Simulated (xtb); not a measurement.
xtb was given this input:
```
$ xtb mol.xyz --gfn 2 --opt vtight --json

# file mol.xyz
12

C     -0.02557381    -0.00667451     1.50245912
C     -0.00104684    -0.06333915     0.25325819
H     -0.03567605     0.91182006     2.14682891
H      0.04920213    -0.91536918     2.06856111
C      0.01819650     1.31398530    -0.53575745
H     -0.01549738     2.15557631     0.04772764
H      0.89156469     1.27302807    -1.28138645
H     -0.86611931     1.38332170    -1.22674273
C      0.01601936    -1.27450002    -0.55359252
H     -0.01748444    -2.18215368     0.02290679
H     -0.86392030    -1.30118538    -1.24643202
H      0.88136247    -1.32809444    -1.23135785
```

### Question
What does this run give for the total energy at the end of the optimisation, dipole moment, HOMO-LUMO gap?

### Answer

The total energy at the end of the optimisation comes out as -12.613497 Ha, the dipole moment is 0.69 D and the HOMO-LUMO gap is 5.34 eV.
